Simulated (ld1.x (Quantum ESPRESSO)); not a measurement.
**Building the TM potential for thorium (LDA (PZ), scalar-relativistic).**

| Quantity | Value |
| --- | --- |
| Element | thorium |
| Generator | ld1.x (Quantum ESPRESSO) 7.5 |
| Type | norm-conserving Troullier–Martins (Kleinman–Bylander form) |
| Functional | LDA (PZ) |
| Relativity | scalar-relativistic |
| Frozen core | [Rn] |
| Valence charge | 4 |
| Reference configuration | 5f0 6d2 7s1 7p0 (charge +1) |
| Partial waves | 7s (bound): rc 3.60 bohr; 7p (bound, empty): rc 2.66 bohr; 6d (bound): rc 4.05 bohr; 5f (bound, empty): rc 1.30 bohr |
| Local potential | the f channel |
| Core correction | none |

All-electron outer shells of the reference configuration (LDA (PZ), scalar-relativistic, ld1.x):

| shell | level (eV) | outermost node (bohr) | outermost maximum (bohr) |
| --- | --- | --- | --- |
| 6s | -52.24 | 0.81 | 1.40 |
| 6p | -29.52 | 0.92 | 1.67 |
| 5f | -10.03 | 0.46 | 1.15 |
| 7s | -9.72 | 1.81 | 3.36 |
| 6d | -8.83 | 1.12 | 2.40 |
| 7p | -5.65 | 2.24 | 4.37 |

Calculated quality:

```json
{
 "Cutoffs needed": "8 Ry and 10 Ry (the cutoffs (Ry, on a coarse ladder) from which the occupation-weighted sum of valence levels, in a spherical-Bessel basis at the reference potential, stays within 10 and 1 mRy of its value at 400 Ry) The cutoffs count occupied waves only; the empty 5f level needs 100 Ry at the loose tolerance.",
 "Ghost test": "ghost states, extra bound levels that the all-electron valence spectrum of the same l lacks: s at -415.1 eV, s at -108.3 eV, p at -55.2 eV, d at -43.9 eV, p at -30.7 eV; a true bound ghost makes a file unfit for plane-wave use (spherical-Bessel basis up to 400 Ry, 20 bohr box)",
 "Configuration tests": "4 of 9 tests not solved or not reliable; not counted: 5f1 6d1 7s2 7p0 (solver errors, printed error -8.9 eV); 5f0 6d2 7s2 7p0 (spin-polarised) (solver errors, printed error -7.7 eV); 5f0 6d1 7s2 7p1 (solver errors, printed error -7.6 eV); 1 more"
}
```

Generation and tests took about 3.5 s on one core of a shared server CPU.
